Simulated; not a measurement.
Ir, configuration [Kr] 4d10 4f14 5s2 5p5 5d8 6s2 (not the ground configuration).

Calculated with a radial shooting solver on a logarithmic mesh with Libxc functionals: scalar-relativistic Kohn-Sham, r2SCAN, spin-polarised, spherical densities, finite nucleus; open shells are filled with parallel spins first (spin-orbit coupling, left out, can overturn this in heavy ions); meta-GGA in the generalised Kohn-Sham scheme; Fermi nuclear charge, rms radius 5.4032 fm.

Energy parts (eV):
total: -485025.05
kinetic: 539033.70
electron-nucleus: -1203227.13
Hartree: 188596.04
exchange-correlation: -9427.66

Orbitals (lengths in bohr, moments of r in powers of bohr):
\begin{tabular}{lrrrr}
orbital & occ. & eigenvalue (eV) & <r^4> & <r> \\ \hline
1s up & 1 & -76202.29 & 4.817e-07 & 0.01744 \\
1s down & 1 & -76202.10 & 4.817e-07 & 0.01744 \\
2s up & 1 & -13360.50 & 0.00007128 & 0.07360 \\
2s down & 1 & -13360.25 & 0.00007128 & 0.07360 \\
2p up & 3 & -11606.27 & 0.00005710 & 0.06624 \\
2p down & 3 & -11605.98 & 0.00005710 & 0.06624 \\
3s up & 1 & -3137.653 & 0.002585 & 0.1903 \\
3s down & 1 & -3137.572 & 0.002585 & 0.1903 \\
3p up & 3 & -2622.350 & 0.002820 & 0.1912 \\
3p down & 3 & -2622.223 & 0.002820 & 0.1912 \\
3d up & 5 & -2053.676 & 0.002178 & 0.1733 \\
3d down & 5 & -2053.451 & 0.002178 & 0.1733 \\
4s up & 1 & -677.8994 & 0.05907 & 0.4233 \\
4s down & 1 & -677.5272 & 0.05906 & 0.4234 \\
4p up & 3 & -508.1362 & 0.07875 & 0.4502 \\
4p down & 3 & -507.7927 & 0.07861 & 0.4502 \\
4d up & 5 & -298.4754 & 0.1119 & 0.4783 \\
4d down & 5 & -298.0623 & 0.1112 & 0.4780 \\
4f up & 7 & -65.8800 & 0.2644 & 0.5350 \\
4f down & 7 & -65.2546 & 0.2560 & 0.5325 \\
5s up & 1 & -103.1639 & 1.693 & 0.9795 \\
5s down & 1 & -100.3010 & 1.672 & 0.9760 \\
5p up & 3 & -59.1053 & 3.178 & 1.130 \\
5p down & 2 & -56.0660 & 3.194 & 1.129 \\
5d up & 5 & -9.2654 & 19.92 & 1.641 \\
5d down & 3 & -6.8553 & 26.70 & 1.717 \\
6s up & 1 & -6.9848 & 127.8 & 2.787 \\
6s down & 1 & -6.3255 & 154.2 & 2.914 \\
\end{tabular}

The highest occupied level is 6s down at -6.326 eV. Spin moment in Bohr magnetons: 3. The density falls to 0.001 e/bohr^3 at r = 4.48 bohr. The spin density at the nucleus is 6.71 e/bohr^3 (1s -2.55, 2s -0.85, 3s 2.58, 4s 5.69, 5s -17.37, 6s 19.19). The electron density at the nucleus is 1.948e+06 e/bohr^3 (large components only). Summed over all electrons, <r^2> = 64.76 bohr^2, which gives a Langevin (diamagnetic) susceptibility term of -51.3 x 10^-6 cm^3/mol.

Run on one thread of a shared host, so times are rough (Arm Neoverse N1): 0.35 s of CPU time, 0.35 s wall, 12 iterations on 2440 mesh points.
